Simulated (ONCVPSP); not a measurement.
# Pseudopotential generation for Ce (Z = 58): ONCV, PBE, fully relativistic.

* Element: cerium
* Generator: ONCVPSP 4.0.1
* Type: optimised norm-conserving Vanderbilt (ONCV)
* Functional: PBE
* Relativity: fully relativistic
* Frozen core: [Kr] 4d10
* Valence charge: 12
* Reference configuration: 4f0.5 5s2 5p6 5d1.5 6s2
* Partial waves: 5s+6s: rc 2.15 bohr, ncon 3, nbas 7, qcut 4.6 1/bohr, 3 projectors, debl 2 Ha; 5p: rc 2.20 bohr, ncon 4, nbas 8, qcut 5.5 1/bohr, 2 projectors, debl 0.5 Ha; 5d: rc 0.70 bohr, ncon 4, nbas 8, qcut 11.5 1/bohr, 2 projectors, debl 0.8 Ha; 4f: rc 0.90 bohr, ncon 4, nbas 7, qcut 12.2 1/bohr, 2 projectors, debl 2.9 Ha
* Local potential: polynomial inside 0.50 bohr (lpopt 2, dvloc0 -1 Ha)
* Core correction: Teter function, fcfact 3, rcfact 1.25

Open shells are filled in proportion to 2j + 1.

All-electron outer shells of the reference configuration (PBE, scalar-relativistic, ld1.x):

| shell | level (eV) | outermost node (bohr) | outermost maximum (bohr) |
| --- | --- | --- | --- |
| 4d | -114.20 | 0.31 | 0.66 |
| 5s | -42.24 | 0.75 | 1.37 |
| 5p | -24.51 | 0.80 | 1.53 |
| 4f | -8.29 | – | 0.70 |
| 6s | -3.88 | 1.80 | 3.68 |
| 5d | -3.57 | 0.91 | 2.10 |

(1) Does the generator finish with these settings?

Answers

(1) No. ONCVPSP 4.0.1 stopped with "oncvpsp_r: lschvkbb convergence ERROR, n= 3 l= 2": the bound-state solver with the separable projectors failed. The 5d radius of 0.70 bohr lies inside the outermost node of the all-electron wave at 0.91 bohr.

Timing: the ONCVPSP run behind this lasted 3.8 s of wall time on one thread (processor not recorded).
